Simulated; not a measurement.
Consider the formal exchange of groups at the Si–N bond: `BN(C=C)[SiH2]C` + `[AlH2][SiH2]Cl` → `C[SiH2][SiH]([AlH2])Cl` + `BNC=C`.

Program: an electronic-structure code. Geometries: PBE0-D4/def2-TZVP. ΔE: electronic, gas phase. CBS: MP2 limit from def2 TZ/QZ plus the TZ coupled-cluster correction, frozen cores. DFT in def2-TZVPP. Each species was taken in one conformer, which may not be the lowest.

```json
{"level": "PBE0-D4", "ΔE (kJ/mol)": "12.6"}
{"level": "HF/def2-QZVPP", "ΔE (kJ/mol)": "37.4"}
```

**Question.** What does CCSD(T)/CBS give? (Estimate.)

**Answer.** The program gave: +31.0 kJ/mol. The listed levels differ from it by -18.4, 6.4 kJ/mol.

Largest T1 diagnostic among the species: 0.013.

The D4 term adds +5.4 kJ/mol with B3LYP and +2.7 kJ/mol with PBE0; it sums over pairs of atoms, weighted by their polarisabilities, and B3LYP, whose exchange is more repulsive, gets the larger term. From PBE to PBE0 (25 % exact exchange), in def2-TZVPP and without D4, ΔE moves by +6.8 kJ/mol.

CCSD(T)/CBS has its own doubt, a few kJ/mol and more with outer-core shells, so smaller differences from it don't rank the levels.

B3LYP here is the variant with VWN-RPA as its local correlation; programs differ in this.

Wall times of runs on species here (7 to 16 atoms): PBE0-D4/def2-TZVPP single point (4 runs), 1.3 to 9.5 s each; CCSD(T)/def2-TZVPP single point (4 runs), 25 s to 28 min each. They ran on 2 to 4 threads of various AMD EPYC and Arm Neoverse processors. The hosts were shared with other jobs. The program was a development build.
